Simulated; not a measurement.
Results of a calculation; reference values are marked as such.
The francium ion Fr+, configuration [Rn] (the NIST ground configuration). Code: a radial shooting solver on a logarithmic mesh with Libxc functionals. Model: Dirac Kohn-Sham, PBE, spin-unpolarised, spherical densities, finite nucleus; Fermi nuclear charge, rms radius 5.6951 fm.

Spin-orbit splittings of the eigenvalues, e(l+1/2) - e(l-1/2), with zeta = 2 splitting/(2l+1) and mean radii in bohr:

| shell | occ. | splitting (eV) | zeta (eV) | <r> j=l-1/2 | <r> j=l+1/2 |
|---|---|---|---|---|---|
| 2p | 6 | 2909 | 1939 | 0.05011 | 0.05967 |
| 3p | 6 | 660.0 | 440.0 | 0.1506 | 0.1679 |
| 3d | 10 | 137.6 | 55.02 | 0.1453 | 0.1505 |
| 4p | 6 | 167.0 | 111.3 | 0.3495 | 0.3849 |
| 4d | 10 | 31.07 | 12.43 | 0.3850 | 0.3960 |
| 4f | 14 | 7.619 | 2.177 | 0.3944 | 0.4001 |
| 5p | 6 | 35.75 | 23.84 | 0.7893 | 0.8719 |
| 5d | 10 | 4.964 | 1.985 | 1.017 | 1.049 |
| 6p | 6 | 4.609 | 3.073 | 2.044 | 2.323 |

Run time: the calculation behind this took 0.25 s of wall time on one thread (processor not recorded).
